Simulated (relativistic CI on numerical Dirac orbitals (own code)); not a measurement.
# Electric-dipole transitions in Cn89+

Calculated at this level of theory: Dirac-Coulomb-Breit CI, separate exchange-only KLI orbitals for each configuration, model QED (radiative potential, 1s self-energy scaled to tabulated hydrogen-like ionisation energies up to Z = 110 and extrapolated), unscaled Slater integrals (own radial code, finite nucleus).

Configuration list (outside the closed core [Ne]): 3s²3p⁶3d⁵, 3s²3p⁵3d⁶, 3s²3p⁴3d⁷, 3s3p⁶3d⁶, 3p⁶3d⁷, 3s3p⁵3d⁷, 3s²3p⁶3d⁴4s, 3s²3p⁶3d⁴4p, 3s²3p⁴3d⁶4s, 3s²3p⁵3d⁵4s, 3s²3p⁶3d⁴4f, 3s²3p⁶3d³4s², 3s²3p⁶3d⁴5s, 3p⁶3d⁶4s, 3p⁶3d⁵4s². Levels of other configurations are missing.

```
λ vac (Å)                   Lower                    Upper   A (s⁻¹)  log gf  S velocity/length
   10.874     3s²3p⁶3d⁵ ²G7/2 [8]    3s²3p⁵3d⁶ ²F°5/2 [87]  7.11e+12   -0.12               0.90
   10.899     3s²3p⁶3d⁵ ⁴P5/2 [2]    3s²3p⁵3d⁶ ⁴D°3/2 [76]  8.18e+12   -0.23               0.88
   10.906    3s²3p⁶3d⁵ ²H11/2 [3]    3s²3p⁵3d⁶ ²G°9/2 [81]  8.73e+12    0.19               0.81
   10.922     3s²3p⁶3d⁵ ⁴G7/2 [4]    3s²3p⁵3d⁶ ²D°5/2 [82]  1.04e+13    0.05               0.84
   10.937     3s²3p⁶3d⁵ ²G9/2 [6]    3s²3p⁵3d⁶ ²F°7/2 [83]  1.21e+13    0.24               0.81
   10.939   3s²3p⁶3d⁵ ⁴G11/2 [12]   3s²3p⁵3d⁶ ²H°9/2 [122]  8.96e+12    0.21               0.82
   10.971   3s²3p⁶3d⁵ ²I13/2 [15]  3s²3p⁵3d⁶ ²H°11/2 [124]  1.21e+13    0.42               0.80
   10.985    3s²3p⁶3d⁵ ⁴G9/2 [14]   3s²3p⁵3d⁶ ²F°7/2 [123]  8.52e+12    0.09               0.85
   10.985     3s²3p⁶3d⁵ ²D5/2 [1]    3s²3p⁵3d⁶ ²P°3/2 [36]  1.12e+13   -0.09               0.84
   11.003     3s²3p⁶3d⁵ ²D5/2 [1]    3s²3p⁵3d⁶ ²D°5/2 [35]  1.34e+13    0.16               0.95
   11.108     3s²3p⁶3d⁵ ⁴P5/2 [2]    3s²3p⁵3d⁶ ²F°5/2 [67]  4.26e+12   -0.33               0.92
   11.118    3s²3p⁶3d⁵ ²H11/2 [3]    3s²3p⁵3d⁶ ²G°9/2 [73]  3.33e+12   -0.21               0.82
   11.140   3s²3p⁵3d⁶ ²D°5/2 [35]    3s²3p⁴3d⁷ ²D5/2 [155]  2.03e+13    0.36               0.87
   11.144    3s²3p⁶3d⁵ ²H11/2 [3]   3s²3p⁵3d⁶ ²H°11/2 [72]  1.01e+13    0.35               0.92
   11.166  3s²3p⁵3d⁶ ⁴G°11/2 [25]   3s²3p⁴3d⁷ ⁴G11/2 [138]  7.94e+12    0.25               0.95
   11.252     3s²3p⁶3d⁵ ²G9/2 [6]    3s²3p⁵3d⁶ ²G°9/2 [73]  5.73e+12    0.04               0.97
   11.313     3s²3p⁶3d⁵ ²G7/2 [8]    3s²3p⁵3d⁶ ²G°7/2 [77]  5.80e+12   -0.05               0.87
   11.358     3s²3p⁶3d⁵ ²D5/2 [1]    3s²3p⁵3d⁶ ²F°7/2 [33]  3.83e+12   -0.23               0.96
   11.433   3s²3p⁶3d⁵ ⁴G11/2 [12]  3s²3p⁵3d⁶ ⁴G°11/2 [106]  5.40e+12    0.10               0.89
   11.443   3s²3p⁶3d⁵ ²I13/2 [15]  3s²3p⁵3d⁶ ²I°13/2 [108]  5.90e+12    0.21               0.89
```

Terms are leading LS components. Brackets give the number of a level in order of energy, since labels repeat. The list gives strong lines, with weight on those to low levels, among the lowest 200 of 2819 levels, so that lines to higher ones, which can be the strongest, are missing. Levels whose partners in the same complex of configurations lie outside the list can be far off, and so can their lines. Rates are taken at the computed energies, electric ones in the length gauge. A velocity-to-length ratio far from 1 marks an uncertain rate.

At this charge energies of transitions that change n are usually good to better than 1 %, and those within a shell (Δn = 0) to a few per cent.

LS names give the leading component of a level, which can be under half, so a name can repeat, a term be missing and a line seem to break the LS rules.

Time and hardware: the run behind this took 1.8 s on one thread (processor not recorded).
